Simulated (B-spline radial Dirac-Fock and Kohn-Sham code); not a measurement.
## Relativistic shifts of the levels of Pu

System: the Pu atom, [Rn] 5f6 7s2.

Both columns are ΔSCF binding energies of the configuration average from a radial finite-basis atomic code: non-relativistic Hartree-Fock with a point nucleus, and Dirac-Fock with a finite nucleus and the Coulomb interaction alone, averaged over the two j levels with weights 2j+1.

```tsv
shell	Hartree-Fock (eV)	Dirac-Fock (eV)	shift (eV)	shift (%)
1s	105656.0	122578.1	+16922.09	+16.02
2s	18539.3	23227.3	+4688.01	+25.29
2p	17923.3	19541.2	+1617.82	+9.03
3s	4757.3	5967.3	+1209.95	+25.43
3p	4455.5	4920.2	+464.76	+10.43
3d	3897.5	3866.9	-30.63	-0.79
4s	1244.2	1575.1	+330.93	+26.60
4p	1102.7	1223.9	+121.23	+10.99
4d	840.4	828.0	-12.40	-1.48
4f	475.0	433.6	-41.49	-8.73
5s	281.2	361.3	+80.04	+28.46
5p	223.7	248.2	+24.50	+10.95
5d	121.9	114.8	-7.05	-5.78
5f	11.87	3.97	-7.90	-66.54
6s	42.82	56.48	+13.66	+31.91
6p	24.98	27.11	+2.13	+8.53
7s	4.21	4.95	+0.74	+17.58
```

Relativity binds 1s, 2s, 2p, 3s, 3p, 4s, 4p, 5s, 5p, 6s, 6p, 7s more strongly, among those listed most of all 6s in relative terms, and 3d, 4d, 4f, 5d, 5f more weakly, because the contracted s and p shells screen the nucleus better.

Values without a named source are computed, but for edge energies of neutral atoms, which are taken from tables.
